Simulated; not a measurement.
**Ligand exchange: GeH(SH) + H2S → Ge(SH)2 + H2**

Species: GeH(SH), singlet; H2S (hydrogen sulfide) `S`, singlet; Ge(SH)2, singlet; H2 (hydrogen), singlet. The partners trade H for SH: Ge–H and H–SH bonds give way to Ge–SH and H–H.

Shapes, held fixed at every level: PBE0-D4/def2-TZVP. Flexible molecules stand in one conformer, not always the lowest. Programs: an electronic-structure code. Electronic energies: no zero-point or thermal term.

Task: Estimate ΔE of this reaction.

Result: The highest level, CCSD(T)/def2-TZVPP, gives ΔE = -81.8 kJ/mol; the levels span -97.0 to -80.9. The column of differences is taken from that level and isn't an error. No measured value is set beside it here. Relativity is left out for Ge. Outer-core shells of Ge are correlated, in sets that cover them unevenly. Core time is wall time times threads, on shared x86 and Arm servers, and rough.

| level | kind | ΔE (kJ/mol) | less CCSD(T)/def2-TZVPP | core time (sum over the molecules) |
| --- | --- | --- | --- | --- |
| PBE-D4/def2-TZVPP | GGA | -97.0 | -15.2 | 5.5 s |
| r2SCAN-D4/def2-TZVPP | meta-GGA | -96.3 | -14.5 | 12 s |
| PBE0-D4/def2-TZVPP | global hybrid | -90.1 | -8.3 | 7.6 s |
| wB97M-V/def2-TZVPP | range-separated hybrid | -83.7 | -1.9 | 24 s |
| wB97X-V/def2-TZVPP | range-separated hybrid | -80.9 | +0.9 | 16 s |
| MP2/def2-TZVPP | perturbation theory | -95.7 | -13.9 | – |
| CCSD(T)/def2-TZVPP | coupled cluster or CI | -81.8 | 0.0 | 21 s |

Timing: 27 timed runs behind this (inputs of 2 to 5 atoms) took 0.05 to 21 s of wall time each (median 1.1 s), on 2 threads of AMD EPYC 7R13 (where recorded), plus one NVIDIA H100 GPU for one of the runs. Some hosts and some GPUs were shared, and the program was a development build.
